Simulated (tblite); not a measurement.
Species: C5H10GeN2O2.
Atom-mapped SMILES: `[CH3:1][O:2][CH2:3][Ge@@H:4]([C:5]#[N:6])[N:7]([CH3:8])[CH:9]=[O:10]` (hydrogens: H11, H12, H13 on C1; H14, H15 on C3; H16 on Ge4; H17, H18, H19 on C8; H20 on C9)

Computed with GFN2-xTB (tblite), gas phase: L-BFGS steps from a force-field or distance-geometry start until the largest atomic force falls under 0.01 eV/Å.

Step 41: E = -861.2268 eV
```
atom  x, y, z in Å  |  force x, y, z in eV/Å
C1     -3.3643    0.4954   -0.6868    0.015   0.009   0.005
O2     -2.1171   -0.1513   -0.6300    0.011  -0.055   0.006
C3     -1.5327   -0.1031    0.6460    0.027   0.005  -0.005
Ge4     0.2937   -0.8358    0.3202   -0.028  -0.024  -0.038
C5      0.3303   -1.8900   -1.3005    0.023   0.016   0.022
N6      0.4293   -2.5220   -2.2496   -0.030   0.032   0.047
N7      1.7935    0.2916    0.0662   -0.031  -0.002  -0.004
C8      3.1063   -0.2894   -0.1039   -0.029   0.025   0.001
C9      1.5761    1.6073   -0.0190    0.000  -0.002  -0.006
O10     0.4707    2.0936    0.0637    0.019   0.008   0.027
H11    -4.0868    0.0152   -0.0154   -0.005  -0.006  -0.003
H12    -3.2659    1.5502   -0.4107   -0.009   0.038   0.001
H13    -3.7100    0.4176   -1.7147   -0.007  -0.015  -0.015
H14    -2.0780   -0.7322    1.3673   -0.010   0.035  -0.049
H15    -1.4898    0.9219    1.0269    0.016  -0.009   0.023
H16     0.8209   -1.7550    1.4147    0.031  -0.056   0.019
H17     3.3246   -0.9695    0.7231   -0.025   0.005  -0.027
H18     3.1478   -0.8521   -1.0407    0.038  -0.006   0.025
H19     3.8606    0.4971   -0.1230    0.000   0.002  -0.018
H20     2.4857    2.2210   -0.1562   -0.006   0.000  -0.011
```

Step 42: E = -861.2275 eV
```
atom  x, y, z in Å  |  force x, y, z in eV/Å
C1     -3.3610    0.4946   -0.6880    0.009   0.004  -0.006
O2     -2.1146   -0.1540   -0.6293   -0.001  -0.042   0.011
C3     -1.5318   -0.1048    0.6474    0.019   0.012  -0.004
Ge4     0.2947   -0.8353    0.3235   -0.029  -0.067   0.007
C5      0.3283   -1.8882   -1.2964    0.022   0.024   0.004
N6      0.4234   -2.5121   -2.2511   -0.027   0.017   0.041
N7      1.7920    0.2914    0.0692   -0.009   0.024  -0.010
C8      3.1047   -0.2890   -0.1037   -0.019   0.014  -0.009
C9      1.5748    1.6071   -0.0190   -0.014   0.018  -0.002
O10     0.4702    2.0954    0.0649    0.027  -0.013   0.026
H11    -4.0864    0.0150   -0.0186    0.010   0.005   0.002
H12    -3.2620    1.5504   -0.4140   -0.011   0.016   0.002
H13    -3.7058    0.4148   -1.7162   -0.003  -0.009  -0.019
H14    -2.0794   -0.7320    1.3683   -0.006   0.028  -0.044
H15    -1.4890    0.9204    1.0275    0.013   0.001   0.024
H16     0.8231   -1.7572    1.4186    0.021  -0.035  -0.001
H17     3.3242   -0.9708    0.7216   -0.023   0.014  -0.023
H18     3.1448   -0.8508   -1.0408    0.030  -0.018   0.013
H19     3.8611    0.4955   -0.1268   -0.014   0.009   0.000
H20     2.4837    2.2204   -0.1597    0.005  -0.001  -0.012
```

Q: Estimate the geometry and energy of step 43. (The exact step hangs on the optimiser's Hessian estimate; all steps are aligned on step 42, rigid shifts and turns removed.)

A: E = -861.2281 eV, largest force 0.087 eV/Å
```
atom  x, y, z in Å  |  force x, y, z in eV/Å
C1     -3.3579    0.4938   -0.6891    0.001  -0.003  -0.014
O2     -2.1124   -0.1573   -0.6289   -0.011  -0.015   0.008
C3     -1.5305   -0.1059    0.6482    0.006   0.013  -0.004
Ge4     0.2951   -0.8366    0.3266   -0.014  -0.072   0.047
C5      0.3267   -1.8861   -1.2930    0.019   0.024  -0.008
N6      0.4177   -2.5036   -2.2521   -0.022   0.000   0.026
N7      1.7905    0.2917    0.0718    0.004   0.030  -0.017
C8      3.1029   -0.2885   -0.1038   -0.007   0.003  -0.017
C9      1.5736    1.6073   -0.0191   -0.018   0.024   0.002
O10     0.4698    2.0972    0.0665    0.020  -0.018   0.026
H11    -4.0851    0.0147   -0.0209    0.019   0.015   0.005
H12    -3.2585    1.5506   -0.4164   -0.008  -0.009  -0.001
H13    -3.7025    0.4124   -1.7175    0.004  -0.002  -0.015
H14    -2.0805   -0.7314    1.3678   -0.006   0.016  -0.026
H15    -1.4882    0.9192    1.0281    0.013   0.008   0.019
H16     0.8249   -1.7596    1.4227    0.012  -0.019  -0.019
H17     3.3234   -0.9717    0.7199   -0.020   0.018  -0.014
H18     3.1425   -0.8504   -1.0406    0.019  -0.022   0.001
H19     3.8611    0.4943   -0.1298   -0.025   0.014   0.013
H20     2.4821    2.2204   -0.1629    0.013  -0.004  -0.013
```

The energy changes by -0.0006 eV. The first-order estimate −F·Δx gives -0.0008 eV and the mean of the old and new forces, exact on a quadratic surface, -0.0006 eV. The step makes an angle of 72° with the force vector and moves no atom by more than 0.010 Å.

What follows is the cost of the whole relaxation. On an Arm Neoverse N1 with one thread, no GPU, shared host with 64 logical CPUs at a one-minute load of 55, this took 3.1 s.
